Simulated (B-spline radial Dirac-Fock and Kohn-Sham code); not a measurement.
## Form factor and incoherent scattering function of No⁹⁷⁺

System: No⁹⁷⁺, [He] 2s2 2p1.

Model: configuration-average Dirac-Fock orbitals. Program: a B-spline atomic structure program. f₀ is the Fourier transform of the spherical electron density, S the Waller-Hartree incoherent function, and s = sin θ/λ.

```
s (Å⁻¹)     f₀      S
      0  5.000  0.000
   0.05  5.000  0.000
    0.1  4.999  0.001
   0.15  4.999  0.002
    0.2  4.998  0.004
   0.25  4.996  0.006
    0.3  4.995  0.009
   0.35  4.993  0.012
    0.4  4.991  0.016
   0.45  4.988  0.020
    0.5  4.985  0.025
    0.6  4.979  0.035
    0.7  4.971  0.048
    0.8  4.962  0.063
    0.9  4.952  0.079
      1  4.941  0.097
    1.1  4.929  0.117
    1.2  4.916  0.139
    1.4  4.886  0.187
    1.6  4.852  0.242
    1.8  4.814  0.303
      2  4.773  0.370
    2.5  4.653  0.557
      3  4.513  0.769
    3.5  4.357  0.995
      4  4.189  1.230
      5  3.832  1.693
      6  3.468  2.116
```

f₀ starts at the number of electrons, 5. The sum of ⟨r²⟩ over the electrons is 0.008027 bohr².

Values without a named source are computed, but for edge energies of neutral atoms, which are taken from tables.
